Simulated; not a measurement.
Pb28+, configuration [Kr] 4d8 4f8 5d2 (not the ground configuration). Method: scalar-relativistic Kohn-Sham, PBEsol, spin-unpolarised, spherical densities, finite nucleus; Fermi nuclear charge, rms radius 5.5012 fm; computed with a radial shooting solver on a logarithmic mesh with Libxc functionals.

Radial electron density D(r) = 4 pi r^2 rho(r):

| r (bohr) | D(r) (e/bohr) |
|---|---|
| 0.001999 | 31.82 |
| 0.00229 | 37.70 |
| 0.002603 | 43.94 |
| 0.002982 | 51.31 |
| 0.003389 | 58.87 |
| 0.003852 | 66.94 |
| 0.004413 | 75.85 |
| 0.005016 | 84.30 |
| 0.005747 | 92.95 |
| 0.006531 | 100.4 |
| 0.007483 | 107.0 |
| 0.008505 | 111.5 |
| 0.009744 | 114.2 |
| 0.01107 | 114.5 |
| 0.01269 | 112.6 |
| 0.01442 | 109.3 |
| 0.01652 | 105.2 |
| 0.01878 | 102.3 |
| 0.02134 | 101.6 |
| 0.02445 | 104.7 |
| 0.02779 | 112.0 |
| 0.03184 | 123.7 |
| 0.03618 | 136.4 |
| 0.04146 | 148.3 |
| 0.04712 | 154.6 |
| 0.05398 | 153.6 |
| 0.06135 | 145.6 |
| 0.07029 | 133.3 |
| 0.07989 | 123.7 |
| 0.0908 | 120.9 |
| 0.104 | 127.0 |
| 0.1182 | 137.1 |
| 0.1355 | 143.7 |
| 0.154 | 138.8 |
| 0.1764 | 120.5 |
| 0.2005 | 97.98 |
| 0.2297 | 79.79 |
| 0.261 | 74.54 |
| 0.2991 | 78.72 |
| 0.3399 | 82.50 |
| 0.3894 | 77.31 |
| 0.4426 | 62.48 |
| 0.503 | 43.22 |
| 0.5763 | 25.18 |
| 0.655 | 14.08 |
| 0.7504 | 7.867 |
| 0.8529 | 4.860 |
| 0.9771 | 2.780 |
| 1.111 | 1.377 |
| 1.272 | 0.4944 |
| 1.446 | 0.1374 |
| 1.657 | 0.02389 |
| 1.883 | 0.003051 |
| 2.157 | 0.0002094 |

D(r) has 4 maxima, at r = 0.0106, 0.0494, 0.138, 0.343 bohr, and minima at 0.0207, 0.0886, 0.259 bohr, inside which lie 1.88, 10.99, 30.17 electrons.

Time and hardware: the calculation behind this took 0.14 s on one thread (processor not recorded).
